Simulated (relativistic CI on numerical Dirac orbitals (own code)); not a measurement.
Radial Dirac CI calculation of Sr2+.

Command:

```sh
python run_levels.py task.json out
```

Input:

```
atom Sr  Z=38  charge=2  electrons=36
nucleus A=88  rms_radius_fm=4.2240
hamiltonian dirac-coulomb  breit=on  qed=off  c_scale=1
orbitals kli  potential=per-configuration
slater_scale 1
correlation none
mixing on
grid step=0.0125 r_max=49.7
scf mixing=0.2 start=green max_iterations=150 tolerance=2e-08 node_fill=0.5
configurations
  [Ar] 3d10 4s2 4p6
end
```

Output:

```
SCF 1: [Ar] 3d10 4s2 4p6
 iter      energy (Ha)   residual   last orbital (Ha)
    1     -3164.543063   2.24e+00     -2.60149
    2     -3171.906531   1.53e+00     -2.15685
    3     -3177.268423   2.04e-01     -1.45572
    4     -3177.418091   1.17e-01     -1.49250
    5     -3177.455678   8.03e-03     -1.50307
    6     -3177.456744   6.18e-03     -1.50573
    7     -3177.460985   1.32e-03     -1.51159
    8     -3177.460467   2.38e-04     -1.51103
    9     -3177.460290   9.24e-05     -1.51090
   10     -3177.460334   6.58e-07     -1.51093
   11     -3177.460335   1.15e-06     -1.51093
   12     -3177.460334   4.49e-09     -1.51093
orbital energies (Ha): 3s -12.8601  3p1/2 -10.2503  3p3/2 -9.8703  3d3/2 -5.3124  3d5/2 -5.2473  4s -2.1758  4p1/2 -1.5509  4p3/2 -1.5109
configuration averages (Ha): Dirac-Coulomb, Breit, QED
  4p6                          -3177.460334    1.708408    0.000000
levels: no., configuration, term, J, E (cm-1), weight
   1 4p6                    1S   0                0.0  1.00
lowest total energy -3175.751926 Ha
end: converged
```

Against the reference input this run has: SCF mixing 0.2, node fill of the KLI weights 0.5, QED terms off. The reference run ends at -3174.638563 Ha with Breit and QED terms.

Run time about 0.059 s of CPU on one thread of Neoverse-N1 (shared host).
